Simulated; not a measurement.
Consider the redistribution: `[CH3][SbH][SH]` + `O[CH2][SnH2][Cl]` → `[CH3][SbH][CH2]O` + `[SH][SnH2][Cl]`.

Isolated molecules relaxed with PBE0-D4/def2-TZVP; ΔE leaves out vibrations. CCSD(T)/CBS is the MP2 limit (def2-TZVPP, def2-QZVPP) plus CCSD(T) − MP2 in def2-TZVPP, frozen cores. DFT in def2-TZVPP. B3LYP here is the variant with VWN-RPA as its local correlation; programs differ in this. def2 core potentials past Kr. For Sb, Sn outer-core shells are correlated without core-valence functions, which leaves a few kJ/mol of doubt a bond. Each species was taken in one conformer, which may not be the lowest.

(1) Is it downhill or uphill in electronic energy at CCSD(T)/CBS, and by how much? (Estimate.)

(2) What do these levels give: PBE-D4, PBE0-D4, B3LYP-D4, HF/def2-TZVPP, CCSD(T)/def2-TZVPP, HF/CBS(def2)? (Best estimate.)

Largest T1 diagnostic among the species: 0.013.

Answers

(1) The calculation gave: Downhill: ΔE = -0.11 eV.

(2) The program gave: PBE-D4 -0.11, PBE0-D4 -0.10, B3LYP-D4 -0.09, HF/def2-TZVPP -0.04, CCSD(T)/def2-TZVPP -0.12, HF/CBS(def2) -0.04 eV.

In def2-TZVPP, CCSD(T) changes the Hartree–Fock value by −0.08 eV (the triples alone add −0.02 eV) and MP2 changes it by −0.08 eV.

Wall-clock times of runs on species here (6 to 11 atoms): PBE-D4/def2-TZVPP single point (4 runs), 2.1 to 2.9 s each; CCSD(T)/def2-TZVPP single point (4 runs), 35 s to 3.4 min each. They ran on 2 to 4 threads of Arm Neoverse V1 (where recorded). Some hosts were shared with other jobs. The program was a development build.
